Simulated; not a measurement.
Bh14+, configuration [Rn] 5f7.

All-electron calculation, Dirac Kohn-Sham, LDA (Slater exchange, Perdew-Wang correlation), spin-unpolarised, spherical densities, point nucleus; open shells fill j = l - 1/2 first. Program: a radial shooting solver on a logarithmic mesh with Libxc functionals.

Energy parts (hartree):
total: -41801.7950
kinetic: 57775.7559
electron-nucleus: -113098.8562
Hartree: 14130.6001
exchange-correlation: -609.2948

Orbitals (lengths in bohr, moments of r in powers of bohr; <r^-3> diverges for s and p1/2):
| orbital | occ. | eigenvalue (hartree) | <r^-3> | <r^4> |
|---|---|---|---|---|
| 1s1/2 | 2 | -6259.500 | - | 8.202e-08 |
| 2s1/2 | 2 | -1252.655 | - | 0.00001019 |
| 2p1/2 | 2 | -1212.533 | - | 5.520e-06 |
| 2p3/2 | 4 | -903.4676 | 62030 | 0.00001447 |
| 3s1/2 | 2 | -338.8246 | - | 0.0003654 |
| 3p1/2 | 2 | -320.9041 | - | 0.0003012 |
| 3p3/2 | 4 | -246.9207 | 16480 | 0.0006037 |
| 3d3/2 | 4 | -220.9011 | 2977 | 0.0003671 |
| 3d5/2 | 6 | -207.5997 | 2062 | 0.0004402 |
| 4s1/2 | 2 | -101.6384 | - | 0.006942 |
| 4p1/2 | 2 | -93.29922 | - | 0.006818 |
| 4p3/2 | 4 | -72.55933 | 4729 | 0.01248 |
| 4d3/2 | 4 | -60.10717 | 829.3 | 0.01202 |
| 4d5/2 | 6 | -56.61230 | 554.8 | 0.01396 |
| 4f5/2 | 6 | -40.23723 | 148.8 | 0.01187 |
| 4f7/2 | 8 | -39.22656 | 135.9 | 0.01272 |
| 5s1/2 | 2 | -32.71600 | - | 0.1018 |
| 5p1/2 | 2 | -29.12528 | - | 0.1133 |
| 5p3/2 | 4 | -23.24076 | 1347 | 0.2019 |
| 5d3/2 | 4 | -18.10528 | 214.0 | 0.2657 |
| 5d5/2 | 6 | -17.22009 | 141.4 | 0.3069 |
| 5f5/2 | 6 | -11.12860 | 29.30 | 0.5621 |
| 5f7/2 | 1 | -10.93438 | 26.59 | 0.5994 |
| 6s1/2 | 2 | -12.62497 | - | 1.392 |
| 6p1/2 | 2 | -11.25360 | - | 1.718 |
| 6p3/2 | 4 | -9.67073 | 368.0 | 2.876 |
| 6d3/2 | 0 | -7.79842 | 54.31 | 4.517 |
| 6d5/2 | 0 | -7.57270 | 36.51 | 5.054 |
| 7s1/2 | 0 | -6.58552 | - | 12.79 |

The highest occupied level is 6p3/2 at -263.15 eV. The density falls to 0.001 e/bohr^3 at r = 2.30 bohr. For comparison, the ionisation energy in NIST's Atomic Spectra Database is 318 eV (theoretical). In exact Kohn-Sham theory the highest level is minus the ionisation energy, but local and semilocal functionals leave it too shallow, through self-interaction and a potential that decays too fast; potentials with the right tail come closer. Summed over all electrons, <r^2> = 24.55 bohr^2, which gives a Langevin (diamagnetic) susceptibility term of -19.4 x 10^-6 cm^3/mol.

Beside tabulated values, note that spin-unpolarised runs miss the spin-polarisation part of the exchange energy of open shells.

Timing: the calculation behind this needed 0.29 s (wall time) on one thread (processor not recorded).
